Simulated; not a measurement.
As+, 32 electrons, occupied as [Ar] 3d10 4s2 4p1 5s1 (not the ground configuration). Method: Dirac Kohn-Sham, BLYP, spin-unpolarised, spherical densities, point nucleus; open shells are shared between the two j in proportion to 2j + 1; computed with a radial shooting solver on a logarithmic mesh with Libxc functionals.

Normalised radial functions P(r) = r R(r) (large component), r in bohr:

```
   r/bohr * 3p3/2, o 3d3/2 (the largest magnitude, 1.37, reaches the edge; | marks zero, & curves that meet)
 0.002043                             &
 0.002725                             &
 0.003664                             &
 0.004887                             &
  0.00657                             &
 0.008763                             o*
  0.01178                             o*
  0.01584                             o *
  0.02113                             o  *
   0.0284                             o   *
  0.03788                             o     *
  0.05093                             |o       *
  0.06793                             | o         *
  0.09134                             |  o          *
   0.1228                             |     o       *
   0.1638                             |        o*
   0.2202                             |*            o
   0.2937                 *           |                  o
   0.3949      *                      |                      o
   0.5267  *                          |                      o
   0.7081      *                      |                   o
    0.952               *             |              o
     1.27                       *     |        o
    1.707                           * |   o
    2.277                             * o
    3.061                             &
    4.083                             &
    5.489                             &
     7.38                             &
    9.843                             &
    13.23                             &
```

3p3/2: eigenvalue -146.74 eV, 1 radial node at r = 0.224 bohr, <r> = 0.621 bohr, 90 % of the charge inside 0.952 bohr. 3d3/2: eigenvalue -55.874 eV, 0 radial nodes, <r> = 0.673 bohr, 90 % of the charge inside 1.13 bohr.

Cost: the calculation behind this needed 0.11 s on one thread (processor not recorded).
